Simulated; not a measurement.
Problem. The mean radii <r> (bohr) of the occupied orbitals of an atom or ion are listed with their occupations. All-electron calculation, scalar-relativistic Kohn-Sham, SCAN, spin-polarised, spherical densities, finite nucleus; meta-GGA in the generalised Kohn-Sham scheme; Fermi nuclear charge, rms radius of each element as measured or else 0.836 A^(1/3) + 0.57 fm. Program: a radial shooting solver on a logarithmic mesh with Libxc functionals.

| orbital | occ. | <r> |
|---|---|---|
| 1s up | 1 | 0.01015 |
| 1s down | 1 | 0.01015 |
| 2s up | 1 | 0.04260 |
| 2s down | 1 | 0.04260 |
| 2p up | 3 | 0.04255 |
| 2p down | 3 | 0.04255 |
| 3s up | 1 | 0.1110 |
| 3s down | 1 | 0.1110 |
| 3p up | 3 | 0.1201 |
| 3p down | 3 | 0.1201 |
| 3d up | 5 | 0.1108 |
| 3d down | 5 | 0.1108 |
| 4s up | 1 | 0.2370 |
| 4s down | 1 | 0.2370 |
| 4p up | 3 | 0.2644 |
| 4p down | 3 | 0.2644 |
| 4d up | 5 | 0.2732 |
| 4d down | 5 | 0.2732 |
| 4f up | 7 | 0.2602 |
| 4f down | 7 | 0.2602 |
| 5s up | 1 | 0.4707 |
| 5s down | 1 | 0.4710 |
| 5p down | 3 | 0.5416 |
| 5p up | 3 | 0.5413 |
| 5d down | 5 | 0.6124 |
| 5d up | 5 | 0.6122 |
| 6s up | 1 | 0.9770 |
| 6s down | 1 | 0.9747 |
| 5f up | 7 | 0.7497 |
| 5f down | 7 | 0.7479 |
| 6p up | 3 | 1.223 |
| 6p down | 2 | 1.223 |
| 7s up | 1 | 2.562 |
| 6d up | 5 | 1.822 |
| 6d down | 4 | 1.809 |
| 7p up | 1 | 4.027 |

Name the element and its charge. Open shells, if any, are filled with parallel spins first.

Solution. Z = 110, darmstadtium, charge 0: Ds in [Hg] 5f14 6p5 6d9 7s1 7p1. The 1s radius gives Z: for a bare nucleus <r> = (2 gamma + 1)/(2Z) with gamma = sqrt(1 - (Z/c)^2), 0.009967 bohr for Z = 110, and screening makes it slightly larger (0.01015 here). The occupations add up to 110, and the charge is Z minus that.

Cost: the calculation behind this took 0.38 s on one thread (processor not recorded).
